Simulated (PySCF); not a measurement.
Identify the compound

The spectra below were simulated for a compound C₆H₅F₇.

¹H NMR (400 MHz, computed): δ 6.16 (m, 1H), 6.09 (m, 1H), 2.28 (s, 3H).

¹³C{¹H} NMR (computed): δ 155.2 (C), 131.1 (C), 131.1 (CH), 131.0 (C), 92.1 (CH), 20.6 (CH3).

In vacuum, fast rotation and ring inversion assumed for equivalent nuclei, no relativistic terms, one computed conformer. GIAO PBE0/pcSseg-1 shieldings; GFN2-xTB structure; PySCF 2.14.0 with density-fitted response routines.

δ = σ(ref) − σ, references computed at the same level: ¹H (σ = 31.72 ppm), ¹³C (σ = 186.93 ppm) against TMS.

Q: What is the structure?

A: 
- The formula gives 1 degree of unsaturation (no ring in the answer).
- 6 carbon signals for 6 carbons: no two carbons are equivalent.
- Carbon types of the structure: 3 × C, 2 × CH, 1 × CH3, which accounts for all hydrogens.
- δC 155.2: fully substituted alkene carbon; an sp2 carbon of a C=C bond.
- δC 131.1, 131.0: CF3 carbon; 3 electronegative neighbours deshield it.
- δC 131.1: alkene CH; as expected for a trigonal carbon in a double bond.
- δC 92.1: allylic sp3 CH bonded to F; pulled downfield by the heteroatom.
- δC 20.6: allylic methyl carbon; a saturated carbon with 1 carbon neighbour and no heteroatom attached.
- δH 6.09: hydrogen on an allylic sp3 CH bonded to F; its carbon carries F, which withdraws density.
- δH 2.28: hydrogen on an allylic methyl carbon; allylic position.

The compound is `C/C(=C/C(F)(F)F)[C@H](F)C(F)(F)F`.

The shifts were computed for this structure.

Splittings by ¹⁹F in the carbon and heteronuclear signals aren't shown, as no couplings were computed. Shifts are as computed. Against solution values, carbons near 30 ppm lie about +3 ppm off and those near 130 ppm about +5 ppm. Of 1211 compounds with measured shifts, 218 miss one by over three times the rms of a fit or turn the order of signals round; such compounds aren't used in these exercises. No couplings were computed; multiplicities are counted from neighbouring protons, with m where these are inequivalent, close in shift, in a saturated or five-membered ring or joined by F or P, and br s for small geminal =CH2 splittings.

Cost: the PBE0/pcSseg-1 NMR shielding run behind this (18 atoms in its input) took 57 s of wall time on one thread of Arm Neoverse V1, with a peak memory of 1.1 GiB. The host was shared, so the time is rough.
